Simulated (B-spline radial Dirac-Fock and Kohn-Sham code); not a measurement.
Model: Dirac-Fock ΔSCF + Breit + QED. Program: a radial B-spline solver. Free atoms and ions in their tabulated ground configurations, energies from the vacuum level.

Question: Order these levels by binding energy, lowest first.
A. Ti³⁺ 3p3/2
B. Bk⁴⁺ 6p3/2
C. O⁴⁺ 2s
D. Ho²⁺ 5s
E. Nb²⁺ 4p3/2
F. Os²⁺ 4f7/2

Answer: E (58.38 eV), B (66.31 eV), D (73.49 eV), F (77.29 eV), A (79.25 eV), C (111.1 eV).

Values without a named source are computed, but for edge energies of neutral atoms, which are taken from tables.
